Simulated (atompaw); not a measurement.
Br: PAW (atompaw) pseudisation with PBE, scalar-relativistic reference atom.

```
Element                 : Br
Generator               : atompaw 4.2.0.5
Type                    : PAW
Functional              : PBE
Relativity              : scalar-relativistic
Frozen core             : [Ar] 3d10
Valence charge          : 7
Reference configuration : 4s2 4p5
Partial waves           : 4s (bound): rc 1.35 bohr; 4s channel at -1.05 Ry: rc 1.35 bohr; 4p (bound): rc 1.35 bohr; 4p channel at 0.65 Ry: rc 1.35 bohr
Local potential         : bessel scheme, radius 1.10 bohr
Core correction         : smooth core density matched at 0.95 bohr
Augmentation charge     : besselshape compensation charge, radius 1.10 bohr; PAW radius 1.35 bohr; waves and projectors: custom rrkj gramschmidtortho
```

All-electron outer shells of the reference configuration (PBE, scalar-relativistic, ld1.x):

| shell | level (eV) | outermost node (bohr) | outermost maximum (bohr) |
| --- | --- | --- | --- |
| 3p | -173.49 | 0.21 | 0.48 |
| 3d | -66.72 | – | 0.43 |
| 4s | -20.13 | 0.67 | 1.41 |
| 4p | -7.86 | 0.70 | 1.66 |

**Question.** Estimate the cutoffs (Ry, on a coarse ladder) from which the occupation-weighted sum of valence levels, in a spherical-Bessel basis at the reference potential, stays within 10 and 1 mRy of its value at 400 Ry.

**Answer.** 25 Ry and 50 Ry.

**Question.** What does a ghost test show?

**Answer.** No extra level below or beside the all-electron valence levels (s, p, d, f tested).

**Question.** Is the overlap operator S = 1 + Σ q|β⟩⟨β| positive definite (Bessel basis up to 400 Ry)?

**Answer.** Yes: its lowest eigenvalue is 0.48 (s channel).

The atompaw run behind this took 7.2 s of wall time on one thread (processor not recorded).
